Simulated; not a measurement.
Valence configurations of Am II (all share [Rn]). All-electron calculation, Dirac Kohn-Sham, PBE, spin-unpolarised, spherical densities, finite nucleus; open shells are shared between the two j in proportion to 2j + 1; Fermi nuclear charge, rms radius 5.9048 fm. Program: a radial shooting solver on a logarithmic mesh with Libxc functionals. Energies are relative to 5f7 7s1; eigenvalues in eV.

valence              E (eV)  e(5f5/2)  e(5f7/2)  e(6d3/2)  e(6d5/2)  e(7p1/2)
5f7 7s1               0.000    -9.361    -8.200         -         -         -
5f6.5 7s1.5           0.238   -11.699   -10.490         -         -         -
5f7.5 7s0.5           0.535    -7.277    -6.165         -         -         -
5f6.5 6d0.5 7s1       1.248   -11.082    -9.876    -7.693    -7.079         -
5f6 7s2               1.349   -14.228   -12.971         -         -         -
5f7.5 7p0.5           2.343    -7.978    -6.863         -         -    -5.800
5f7 6d1               2.347    -8.349    -7.194    -6.420    -5.904         -
5f6 6d0.5 7s1 7p0.5   4.343   -14.249   -12.993    -9.277    -8.559    -6.869
5f6 7s1 7p1           5.810   -15.643   -14.381         -         -    -7.462
5f5 7s1 7p2          16.759   -22.446   -21.086         -         -    -8.943

NIST lists [Rn] 5f7 7s1 as the ground configuration; this level of theory agrees among the configurations tried. The energies are those of spherical spin-averaged densities, not of single terms.

Run times: 10 timed runs behind this took 0.23 to 0.28 s of wall time each (median 0.26 s), on one thread (processor not recorded).
